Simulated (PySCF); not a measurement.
CH$_{5}$AlSe, singlet, at a GFN2-xTB geometry (such geometries of metal compounds can be far from the true shape).

Here is a job for PySCF.
```python
from pyscf import gto, scf, dft
from pyscf.prop import polarizability

mol = gto.Mole()
mol.atom = '''
    Al    0.031621   -0.661465    1.021935
    H    -1.241233   -1.337807    1.573067
    C     1.798305   -0.799710    1.901402
    H     1.760100   -1.406179    2.812949
    H     2.198001    0.181830    2.186893
    H     2.553620   -1.253393    1.246917
    Se   -0.431273    0.503726   -0.932288
    H    -1.808107    0.086162   -0.815616
'''
mol.basis = '6-31g*'
mol.charge = 0
mol.spin = 0
mol.verbose = 4
mol.build()

mf = dft.RKS(mol)
mf.xc = 'pbe0'
mf.kernel()
alpha = mf.Polarizability().polarizability()[2, 2]
print('alpha_zz =', alpha)
```

Question: What HOMO energy does PBE0/6-31G*, polarisability (PySCF) give?

Answer: -7.15 eV

Question: Predict the number of basis functions from PBE0/6-31G*, polarisability.

Answer: 74

Question: What Mulliken (on the basis functions themselves) charges in atom order does PBE0/6-31G*, polarisability give?

Answer: Al1 0.50, H2 -0.08, C3 -0.81, H4 0.20, H5 0.20, H6 0.20, Se7 -0.35, H8 0.13

Question: Roughly what does it cost on one core?

Answer: around 15 core-seconds (rough).
